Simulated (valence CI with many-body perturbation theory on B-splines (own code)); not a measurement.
## Level structure of Bh⁹⁴⁺

Method: valence CI with perturbative core correlation (CI+MBPT): three valence electrons over a frozen Dirac-Fock core [Ne], a basis of 11 s, 11 p, 10 d, 8 f, 5 g, 2 h functions for each j, with the one-electron correlation potential Σ1, the two-electron term Σ2, the three-electron term Σ3, Breit, model QED; selected CI, second order for the rest, scaled by the run's own slope (own B-spline code, finite nucleus).

No measured spectrum was set against this ion. As an estimate, large intervals hold to a few tenths of a per cent, small ones and those within an open d or f shell to about a per cent.

Levels 46 to 90 of 174, with energies above the lowest level, (3s^2 3p1/2) J=1/2. "Leading %" is the weight of the configuration and term that name the level; weights of strongly mixed levels are sums over their largest components and can fall short. In the jj column 3d3/2^4 stands for four electrons in 3d with j = 3/2. Lifetimes count E1, E2, E3, M1 and M2 decay at the calculated energies, and are blank where another channel may lead or the interval is too uncertain; long ones can be off by a factor of two.

| No. | Configuration | Term | J | E (Ry) | Leading % | Leading jj | Lifetime |
| --- | --- | --- | --- | --- | --- | --- | --- |
| 46 | 3s3p3d | ⁴D° | 7/2 | 423.66 | 50 | 3s 3p3/2 3d5/2 (100 %) | 204 fs |
| 47 | 3s3p3d | ²D° | 3/2 | 424.34 | 45 | 3s 3p3/2 3d5/2 (99 %) | 79.1 fs |
| 48 | 3s3p3d | ²F° | 7/2 | 426.17 | 70 | 3s 3p3/2 3d5/2 (100 %) | 9.38 fs |
| 49 | 3s3p3d | ²P° | 1/2 | 426.97 | 82 | 3s 3p3/2 3d5/2 (99 %) | 205 fs |
| 50 | 3s3p3d | ²P° | 3/2 | 428.34 | 71 | 3s 3p3/2 3d5/2 (100 %) | 9.26 fs |
| 51 | 3s3p3d | ²D° | 5/2 | 428.53 | 61 | 3s 3p3/2 3d5/2 (99 %) | 9.73 fs |
| 52 | 3p3d² | ⁴G° | 5/2 | 436.16 | 50 | 3p1/2 3d3/2^2 (100 %) | 49.8 fs |
| 53 | 3p3d² | ²P° | 1/2 | 441.69 | 50 | 3p1/2 3d3/2^2 (100 %) | 15.0 fs |
| 54 | 3p3d² | ²D° | 3/2 | 441.89 | 43 | 3p1/2 3d3/2^2 (100 %) | 7.67 fs |
| 55 | 3p²3d | ⁴D | 7/2 | 445.38 | 47 | 3p1/2 3p3/2 3d5/2 (91 %) | 17.3 fs |
| 56 | 3p²3d | ²G | 9/2 | 445.74 | 53 | 3p1/2 3p3/2 3d5/2 (80 %) | 46.9 fs |
| 57 | 3p²3d | ²P | 3/2 | 446.67 | 50 | 3p1/2 3p3/2 3d5/2 (89 %) | 21.4 fs |
| 58 | 3p²3d | ²D | 5/2 | 446.84 | 37 | 3p1/2 3p3/2 3d5/2 (79 %) | 35.9 fs |
| 59 | 3s3d² | ⁴F | 7/2 | 447.61 | 38 | 3s 3d3/2 3d5/2 (50 %) | 26.5 fs |
| 60 | 3p²3d | ⁴P | 5/2 | 448.57 | 41 | 3p1/2 3p3/2 3d5/2 (86 %) | 15.9 fs |
| 61 | 3s3d² | ⁴F | 5/2 | 449.36 | 55 | 3s 3d3/2 3d5/2 (91 %) | 12.4 fs |
| 62 | 3p²3d | ²P | 1/2 | 449.45 | 36 | 3p1/2 3p3/2 3d5/2 (70 %) | 72.1 fs |
| 63 | 3s3d² | ⁴P | 3/2 | 450.19 | 82 | 3s 3d3/2 3d5/2 (95 %) | 12.7 fs |
| 64 | 3p²3d | ²D | 3/2 | 450.20 | 42 | 3p1/2 3p3/2 3d5/2 (77 %) | 20.6 fs |
| 65 | 3s3d² | ⁴F | 7/2 | 450.34 | 35 | 3s 3d3/2 3d5/2 (65 %) | 12.5 fs |
| 66 | 3s3d² | ²G | 9/2 | 451.86 | 60 | 3s 3d3/2 3d5/2 (80 %) | 8.23 fs |
| 67 | 3s3d² | ²G | 7/2 | 452.73 | 50 | 3s 3d3/2 3d5/2 (76 %) | 8.53 fs |
| 68 | 3s3d² | ²F | 5/2 | 452.77 | 39 | 3s 3d3/2 3d5/2 (73 %) | 7.40 fs |
| 69 | 3s3d² | ²P | 3/2 | 453.78 | 35 | 3s 3d3/2 3d5/2 (70 %) | 7.31 fs |
| 70 | 3s3d² | ²P | 1/2 | 454.77 | 45 | 3s 3d3/2 3d5/2 (69 %) | 6.92 fs |
| 71 | 3p3d² | ⁴G° | 7/2 | 470.25 | 52 | 3p1/2 3d3/2 3d5/2 (100 %) | 401 fs |
| 72 | 3p3d² | ²D° | 5/2 | 470.61 | 24 | 3p1/2 3d3/2 3d5/2 (100 %) | 195 fs |
| 73 | 3p3d² | ⁴D° | 3/2 | 471.40 | 41 | 3p1/2 3d3/2 3d5/2 (100 %) | 286 fs |
| 74 | 3p3d² | ⁴P° | 1/2 | 471.84 | 50 | 3p1/2 3d3/2 3d5/2 (100 %) | 385 fs |
| 75 | 3p3d² | ²H° | 9/2 | 471.86 | 57 | 3p1/2 3d3/2 3d5/2 (100 %) | 470 fs |
| 76 | 3p3d² | ²D° | 5/2 | 475.24 | 28 | 3p1/2 3d3/2 3d5/2 (100 %) | 11.7 fs |
| 77 | 3p3d² | ²F° | 7/2 | 475.82 | 50 | 3p1/2 3d3/2 3d5/2 (100 %) | 12.2 fs |
| 78 | 3p3d² | ²P° | 3/2 | 476.57 | 34 | 3p1/2 3d3/2 3d5/2 (100 %) | 11.1 fs |
| 79 | 3s3d² | ⁴F | 9/2 | 481.63 | 76 | 3s 3d5/2^2 (100 %) | 210 fs |
| 80 | 3s3d² | ²D | 5/2 | 483.53 | 49 | 3s 3d5/2^2 (100 %) | 184 fs |
| 81 | 3s3d² | ²F | 7/2 | 484.52 | 63 | 3s 3d5/2^2 (99 %) | 159 fs |
| 82 | 3s3d² | ²D | 3/2 | 485.19 | 44 | 3s 3d5/2^2 (99 %) | 147 fs |
| 83 | 3s3d² | ²S | 1/2 | 487.32 | 62 | 3s 3d5/2^2 (99 %) | 148 fs |
| 84 | 3p3d² | ⁴D° | 7/2 | 505.57 | 41 | 3p1/2 3d5/2^2 (100 %) | 227 fs |
| 85 | 3p3d² | ²G° | 9/2 | 506.27 | 38 | 3p1/2 3d5/2^2 (100 %) | 259 fs |
| 86 | 3p3d² | ²P° | 3/2 | 507.02 | 30 | 3p1/2 3d5/2^2 (100 %) | 207 fs |
| 87 | 3p3d² | ²F° | 5/2 | 507.41 | 39 | 3p1/2 3d5/2^2 (100 %) | 222 fs |
| 88 | 3p3d² | ²P° | 1/2 | 510.37 | 70 | 3p1/2 3d5/2^2 (100 %) | 178 fs |
| 89 | 3p³ | ²P° | 3/2 | 564.25 | 50 | 3p3/2^3 (100 %) | 4.02 fs |
| 90 | 3s²4s | ²S | 1/2 | 583.22 | 99 | 3s^2 4s (99 %) | 2.15 fs |

Where two levels of one J and parity lie close, their mixing, g and order are uncertain.

Run time: the calculation behind this needed 82 s of wall time on one thread of Arm Neoverse V1. The host was shared with other jobs.
